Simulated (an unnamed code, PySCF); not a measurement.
Molecule: AsF3, charge 0, multiplicity 3. 
Coordinates optimised at B3LYP-D3(BJ)/def2-TZVP (unnamed code):
```
As
F 1 1.7268
F 1 1.8030 2 101.27
F 1 1.8030 2 101.27 3 180.00
```
Charge 0, spin multiplicity 3.

Total electronic energies in hartree. Correlated levels leave the core frozen; radicals and triplets are spin-unrestricted; no spin-orbit term is included. Frozen are the shells of the preceding noble gas and the d and f shells that filled before the atom's block. Non-relativistic. FCI takes restricted orbitals. CBS(X,Y): correlation extrapolated as X^-3; Hartree-Fock from the larger set. [CCSD(T)-MP2]/basis is that difference in the basis named.

```tsv
level	program	energy (Eh)
BLYP/def2-TZVPD	unnamed code	-2535.54134
revPBE/def2-TZVPD	unnamed code	-2535.22622
B3LYP-D3(BJ)/def2-TZVPD	unnamed code + dftd3	-2535.53864
PBE0/def2-QZVPP	unnamed code	-2535.00169
TPSSh-D3(BJ)/def2-TZVPD	PySCF + dftd3	-2535.43741
r2SCAN0-D4/def2-TZVPD	unnamed code + dftd4	-2535.30833
HSE06-D3(BJ)/def2-TZVPD	unnamed code + dftd3	-2534.93108
HSE06/def2-TZVPD	unnamed code	?
CAM-B3LYP-D3(BJ)/def2-TZVPD	unnamed code + dftd3	-2535.55464
CAM-B3LYP-D4/def2-TZVPD	unnamed code + dftd4	-2535.55512
CAM-B3LYP/def2-TZVPD	PySCF	-2535.55333
wB97X-V/def2-TZVPD	unnamed code	?
RI-MP2/aug-cc-pVTZ	unnamed code	?
SCS-MP2/6-31G	unnamed code	-2532.44138
CCSD/6-31G	unnamed code	-2532.46148
CCSD/cc-pVTZ	unnamed code	-2533.50226
CCSD(T)/STO-3G	unnamed code	-2503.36272
CCSD(T)/6-31G	unnamed code	-2532.46914
CCSD(T)/aug-cc-pVDZ	unnamed code	-2533.22620
CCSD(T)/cc-pVDZ	unnamed code	-2533.10987
CCSD(T)/cc-pVTZ	unnamed code	-2533.53202
FCI/STO-3G	unnamed code	-2503.36622
RI-MP2/CBS(cc-pVTZ,cc-pVQZ)+[CCSD(T)-MP2]/cc-pVTZ	unnamed code	-2533.7066
```

Q: Complete the blanks.

A: 
- HSE06/def2-TZVPD, energy (Eh): -2534.92994
- wB97X-V/def2-TZVPD, energy (Eh): -2535.18105
- RI-MP2/aug-cc-pVTZ, energy (Eh): -2533.53594
